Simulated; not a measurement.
Isoelectronic series with 90 electrons, all held in the configuration [Rn] 5f4, which need not be the ground one along the series. All-electron calculation, scalar-relativistic Kohn-Sham, PBE, spin-polarised, spherical densities, point nucleus; open shells are filled with parallel spins first (spin-orbit coupling, left out, can overturn this in heavy ions). Program: a radial shooting solver on a logarithmic mesh with Libxc functionals. Total energies (hartree) and orbital eigenvalues (hartree) (* marks an orbital that is empty in some or all of the ions):

| ion | E (hartree) | 5f down* | 6p down | 6p up | 5f up | 6s down |
|---|---|---|---|---|---|---|
| No12+ | -36548.9251 | -8.35239 | -7.86601 | -7.93282 | -8.48700 | -9.87923 |
| Lr13+ | -37496.1811 | -9.43227 | -8.74042 | -8.80772 | -9.57118 | -10.90497 |
| Rf14+ | -38461.2221 | -10.55859 | -9.64981 | -9.71766 | -10.70171 | -11.97364 |
| Db15+ | -39444.4752 | -11.73068 | -10.59392 | -10.66238 | -11.87792 | -13.08546 |
| Sg16+ | -40446.3991 | -12.94796 | -11.57252 | -11.64164 | -13.09925 | -14.24073 |
| Bh17+ | -41467.4880 | -14.20992 | -12.58544 | -12.65527 | -14.36519 | -15.43988 |
| Hs18+ | -42508.2748 | -15.51611 | -13.63252 | -13.70311 | -15.67532 | -16.68339 |
| Mt19+ | -43569.3360 | -16.86614 | -14.71366 | -14.78505 | -17.02923 | -17.97184 |
| Ds20+ | -44651.2971 | -18.25964 | -15.82877 | -15.90100 | -18.42659 | -19.30589 |
| Rg21+ | -45754.8384 | -19.69631 | -16.97778 | -17.05088 | -19.86706 | -20.68631 |
| Cn22+ | -46880.7025 | -21.17585 | -18.16065 | -18.23466 | -21.35037 | -22.11393 |
| Fl24+ | -49202.7342 | -24.26250 | -20.62782 | -20.70376 | -24.44447 | -25.11472 |
| Mc25+ | -50400.7838 | -25.86912 | -21.91211 | -21.98905 | -26.05479 | -26.69014 |
| Lv26+ | -51624.9475 | -27.51766 | -23.23019 | -23.30818 | -27.70699 | -28.31730 |
| Ts27+ | -52876.4466 | -29.20791 | -24.58209 | -24.66115 | -29.40088 | -29.99768 |
| Og28+ | -54156.6502 | -30.93968 | -25.96783 | -26.04798 | -31.13627 | -31.73293 |

Timing: 16 timed runs behind this took 0.33 to 0.57 s of wall time each (median 0.43 s), on one thread (processor not recorded).
